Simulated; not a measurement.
Reactions of BH4NZn, SMILES `[BH2][Zn][NH2]`.

Calculated with an electronic-structure code (gas phase, PBE0-D4/def2-TZVP geometries, no zero-point term in ΔE). CCSD(T)/CBS is the MP2 limit (def2-TZVPP, def2-QZVPP) plus CCSD(T) − MP2 in def2-TZVPP, frozen cores. This one scheme is used for every species. Functionals use def2-TZVPP. For As, Br, Ga, Ge outer-core shells are correlated without core-valence functions, which leaves a few kJ/mol of doubt a bond. Scalar relativity is left out up to krypton. Each species was taken in one conformer, which may not be the lowest.

```tsv
reaction	B2PLYP (eV)	r2SCAN-D4 (eV)	ωB97X-V (eV)
`[BH2][Zn][NH2]` + `O[SiH2][GeH2][F]` → `BO[SiH2][GeH2][F]` + `[NH2][ZnH]`	-1.63	-1.55	-1.59
`[BH2][Zn][NH2]` + `C=C1CC1` → `BC=C1CC1` + `[NH2][ZnH]`	-0.55	-0.56	-0.54
`[BH2][Zn][NH2]` + NH₃ → `[NH2][Zn][NH2]` + BH₃	-0.27	-0.17	-0.24
`[BH2][Zn][NH2]` + `[OH][Ga]([Cl])[O][SiH3]` → `B[O][Ga]([Cl])[O][SiH3]` + `[NH2][ZnH]`	-1.59	-1.55	-1.58
`[BH2][Zn][NH2]` + `C=CS` → `BSC=C` + `[NH2][ZnH]`	-1.33	-1.35	-1.30
`[BH2][Zn][NH2]` + HBr → `[NH2][Zn][Br]` + BH₃	-1.65	-1.56	-1.65
`[BH2][Zn][NH2]` + CH₃OH → `C[O][Zn][NH2]` + BH₃	-0.44	-0.35	-0.40
`[BH2][Zn][NH2]` + `[OH][GaH2]` → `B[O][GaH2]` + `[NH2][ZnH]`	-1.64	-1.58	-1.60
`[BH2][Zn][NH2]` + `[SiH3]C[AsH2]` → `B[AsH]C[SiH3]` + `[NH2][ZnH]`	-0.41	-0.45	-0.41
```

Task: Give the CCSD(T)/CBS values in the same order. (Best estimate.)

Result: The calculation gave: -1.57, -0.51, -0.26, -1.54, -1.31, -1.70, -0.42, -1.55, -0.45 eV.

Largest T1 diagnostic: 0.016, for `C[O][Zn][NH2]`.

Wall-clock times of runs on species here (2 to 12 atoms): PBE0-D4/def2-TZVPP single point (21 runs), 0.45 to 6.5 s each on 2 to 4 threads, plus one NVIDIA H100 GPU for one of the runs; PBE0-D4/def2-TZVP vibrational analysis (16 runs), 3.5 s to 3.5 min each on 2 to 4 threads, plus one NVIDIA H100 GPU for one of the runs. They ran on various AMD EPYC, Arm Neoverse and Intel Xeon processors (where recorded). Some hosts and some GPUs were shared, and the program was a development build.
